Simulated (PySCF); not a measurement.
[W(CCH)(CO)5]-, C₇HO₅W (charge -1 and singlet state).
Bonds: W1–C2, W1–C5, W1–C7, W1–C9, W1–C11, W1–C13, C2–C3, C5–O6, C7–O8, C9–O10, C11–O12, C13–O14. Hydrogens: H4 on C3.

Computed by this run: PySCF, PBE0-D3(BJ)/def2-SVP geometry optimisation, gas phase, def2 core potentials past Kr; density fitting, grid level 1; the optimiser is geomeTRIC in internal coordinates, started from a GFN2-xTB structure with every atom displaced at random (about 0.03 Å).

Step 1: E = -19306.1044 eV
```
atom  x, y, z in Å  |  force x, y, z in eV/Å
W1      0.0156   -0.0170   -0.3331   -0.579   0.369  -0.357
C2     -0.0093   -0.0079    1.8881   -0.068  -0.055  -0.254
C3     -0.0440   -0.0167    3.1179    0.251   0.028  -0.080
H4      0.0621   -0.0172    4.1862   -0.143  -0.004   0.061
C5     -0.0054    0.0199   -2.3768    0.146  -0.071   1.296
O6     -0.0207    0.0543   -3.5307   -0.044   0.018  -0.754
C7      2.0853   -0.0368   -0.3118    0.352   0.054  -0.121
O8      3.2442   -0.0268   -0.3473   -0.790  -0.042   0.087
C9     -2.0775    0.0142   -0.3488    0.583  -0.143  -0.114
O10    -3.2248    0.0049   -0.4384    0.024   0.061   0.110
C11     0.0069    2.0970   -0.3406    0.226  -0.678  -0.025
O12     0.0189    3.2463   -0.4179   -0.082  -0.229   0.072
C13    -0.0298   -2.0973   -0.3435    0.180  -0.537   0.106
O14    -0.0409   -3.2604   -0.3600   -0.058   1.229  -0.027
```

Step 2: E = -19306.1890 eV
```
atom  x, y, z in Å  |  force x, y, z in eV/Å
W1      0.0017   -0.0061   -0.3448    0.149  -0.233   0.010
C2     -0.0107    0.0044    1.8608   -0.104  -0.053   0.423
C3     -0.0449    0.0021    3.0945    0.196   0.022  -0.441
H4      0.0200    0.0064    4.1662   -0.096  -0.003   0.043
C5     -0.0050    0.0129   -2.3547   -0.026   0.035   0.041
O6     -0.0225    0.0375   -3.5156    0.019  -0.015  -0.184
C7      2.0582   -0.0182   -0.3350    0.030   0.044   0.025
O8      3.2098   -0.0063   -0.3622   -0.013  -0.037   0.012
C9     -2.0511   -0.0052   -0.3485    0.154   0.033  -0.034
O10    -3.1993   -0.0155   -0.4079   -0.238   0.004   0.050
C11     0.0404    2.0475   -0.3192   -0.102  -0.308  -0.088
O12     0.0568    3.1951   -0.3668    0.037   0.343   0.070
C13    -0.0246   -2.0733   -0.3502   -0.034   0.048   0.086
O14    -0.0483   -3.2252   -0.3734    0.027   0.122  -0.014
```

Step 3: E = -19306.1989 eV
```
atom  x, y, z in Å  |  force x, y, z in eV/Å
W1      0.0056   -0.0006   -0.3532   -0.010  -0.131  -0.094
C2     -0.0008   -0.0049    1.8535   -0.083  -0.009   0.088
C3     -0.0310   -0.0117    3.0839    0.142   0.012  -0.077
H4      0.0089   -0.0124    4.1579   -0.068  -0.004  -0.011
C5     -0.0045    0.0153   -2.3705    0.005   0.016  -0.037
O6     -0.0204    0.0346   -3.5332    0.011  -0.016   0.042
C7      2.0615   -0.0383   -0.3281   -0.027   0.116  -0.006
O8      3.2126   -0.0480   -0.3434    0.045  -0.044   0.021
C9     -2.0503    0.0171   -0.3479    0.007  -0.020  -0.014
O10    -3.2011    0.0184   -0.3888   -0.021   0.010   0.042
C11     0.0114    2.0512   -0.3344    0.040   0.007  -0.030
O12     0.0139    3.2018   -0.3691   -0.007   0.077   0.048
C13    -0.0063   -2.0580   -0.3349   -0.050   0.097   0.017
O14    -0.0189   -3.2084   -0.3487    0.016  -0.110   0.010
```

Q: Estimate the geometry and energy of step 4. (The exact step hangs on the optimiser's Hessian estimate; all steps are aligned on step 3, rigid shifts and turns removed.)

A: E = -19306.2047 eV, largest force 0.246 eV/Å
```
atom  x, y, z in Å  |  force x, y, z in eV/Å
W1      0.0060   -0.0043   -0.3688   -0.044   0.127  -0.105
C2      0.0010   -0.0086    1.8385   -0.045  -0.002  -0.213
C3     -0.0247   -0.0121    3.0657    0.059   0.006   0.238
H4     -0.0213   -0.0120    4.1407   -0.024  -0.003  -0.030
C5     -0.0054    0.0014   -2.3899    0.016   0.010  -0.081
O6     -0.0174    0.0087   -3.5537    0.004  -0.009   0.156
C7      2.0628   -0.0117   -0.3330   -0.061  -0.053  -0.020
O8      3.2140   -0.0190   -0.3351    0.047   0.017   0.022
C9     -2.0526    0.0074   -0.3411   -0.103  -0.010   0.001
O10    -3.2054    0.0092   -0.3505    0.150   0.010   0.022
C11     0.0299    2.0522   -0.3287   -0.019   0.228  -0.018
O12     0.0434    3.2057   -0.3290    0.001  -0.226   0.026
C13    -0.0179   -2.0553   -0.3338    0.025   0.079  -0.029
O14    -0.0318   -3.2054   -0.3382   -0.006  -0.172   0.032
```

The energy changes by -0.0058 eV. The first-order estimate −F·Δx gives -0.0119 eV and the mean of the old and new forces, exact on a quadratic surface, -0.0057 eV. The step makes an angle of 71° with the force vector and moves no atom by more than 0.050 Å.

What follows is the cost of the whole optimisation. On Arm Neoverse V1, one thread, no GPU, shared host with 32 logical CPUs at a one-minute load of 18, this took 6.0 min and 1.0 GiB of memory at its peak.
